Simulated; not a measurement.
# Abstraction of F: CHBr2F + C3H5 → CHBr2 + C3H5F

Species: CHBr2F (dibromofluoromethane) `FC(Br)Br`, singlet; C3H5 `[CH2]C=C`, doublet; CHBr2 `Br[CH]Br`, doublet; C3H5F (allyl fluoride) `C=CCF`, singlet. A radical takes F: the energy is the difference in strength between two C–F bonds in different surroundings.

Shapes, held fixed at every level: PBE0-D4/def2-TZVP. Flexible molecules stand in one conformer, not always the lowest. Programs: an electronic-structure code. Electronic energies: no zero-point or thermal term.

```json
{"level": "HF/def2-TZVPP", "kind": "Hartree–Fock", "ΔE (kJ/mol)": "+47.5", "core time (sum over the molecules)": "–"}
{"level": "PBE-D4/def2-TZVPP", "kind": "GGA", "ΔE (kJ/mol)": "+44.3", "core time (sum over the molecules)": "22 s"}
{"level": "B3LYP-D4/def2-TZVPP", "kind": "global hybrid", "ΔE (kJ/mol)": "+42.6", "core time (sum over the molecules)": "35 s"}
{"level": "PBE0-D4/def2-TZVPP", "kind": "global hybrid", "ΔE (kJ/mol)": "+41.8", "core time (sum over the molecules)": "28 s"}
{"level": "wB97M-V/def2-TZVPP", "kind": "range-separated hybrid", "ΔE (kJ/mol)": "+41.3", "core time (sum over the molecules)": "1.8 min"}
{"level": "wB97X-V/def2-TZVPP", "kind": "range-separated hybrid", "ΔE (kJ/mol)": "+37.3", "core time (sum over the molecules)": "71 s"}
{"level": "B2PLYP/def2-TZVPP", "kind": "double hybrid", "ΔE (kJ/mol)": "+36.3", "core time (sum over the molecules)": "43 s"}
```

B2PLYP/def2-TZVPP gives ΔE = +36.3 kJ/mol; the levels span +36.3 to +47.5. The median of the levels is +41.8. No measured value is set beside it here. Spin contamination: C3H5 (⟨S²⟩ up to 0.95). Open shells run unrestricted. Relativity is left out for Br. Outer-core shells of Br are correlated, in sets that cover them unevenly. Core time is wall time times threads, on shared x86 and Arm servers, and rough.

Run times: 32 timed runs behind this (inputs of 4 to 9 atoms) took 1.5 to 72 s of wall time each (median 5.5 s), on 1 to 4 threads of AMD EPYC 9R45 (Zen 5) or Arm Neoverse V1 (where recorded). Among them: PBE-D4/def2-TZVPP single point (4 runs, 4 to 9 atoms), 1.5 to 4 s each on 2 to 4 threads; PBE0-D4/def2-TZVP vibrational analysis (3 runs, 4 to 8 atoms), 59 to 70 s each on 2 to 4 threads. Each time covers all that its run computed. Some hosts were shared, so the times are rough. The program was a development build.
